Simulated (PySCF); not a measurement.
## Two-photon absorption: SMILES FB(F)c1cnccn1, C4H3BF2N2

Cartesian coordinates in Å; atom numbers follow the order of the lines, from 1:
```xyz
12

F     2.7065    1.6026   -0.6245
B     2.2079    0.4326   -0.3090
F     3.1013   -0.5283   -0.1756
C     0.6797    0.1533   -0.0996
C     0.2077   -1.1243    0.2348
N    -1.0765   -1.3851    0.4139
C    -1.9222   -0.3790    0.2646
C    -1.4747    0.8978   -0.0663
N    -0.1952    1.1589   -0.2453
H     0.8896   -1.9541    0.3595
H    -2.9695   -0.6047    0.4131
H    -2.1535    1.7297   -0.1915
```

Computed, not measured: TDDFT CAM-B3LYP/def2-SVPD excited states, vertical, gas phase (PySCF 2.14.0). Geometry: GFN2-xTB.

**Question.** Give the one- and two-photon strengths of the lowest singlets.

**Answer.** δ for parallel linear polarisation; σ at the peak of a Lorentzian of half width 0.1 eV, single beam; Ω is circular over linear.
```tsv
state	E (eV)	f	photon λ (nm)	δ (au)	σ (GM)	Ω	main
S1	3.72	0.004	666	0.14	0.00	1.50	HOMO→LUMO 0.96
S2	4.46	0.001	556	0.2	0.00	1.50	HOMO→LUMO+1 0.97
S3	5.38	0.165	461	12.8	0.14	1.01	HOMO−1→LUMO 0.79, HOMO−1→LUMO+1 0.09
S4	5.48	0.000	453	7.47	0.08	1.50	HOMO−2→LUMO 0.88
S5	6.25	0.112	397	55.1	0.79	0.84	HOMO−1→LUMO+1 0.67, HOMO−3→LUMO 0.18
```

Among these, the strongest one-photon state is S3, the strongest two-photon state S5, with a dipole change of 1.2 D (relaxed, norm of the difference vector).

Time and hardware: the PySCF run behind this (12 atoms in its input) needed 42 s on one thread of Arm Neoverse V1. The host was shared with other jobs.
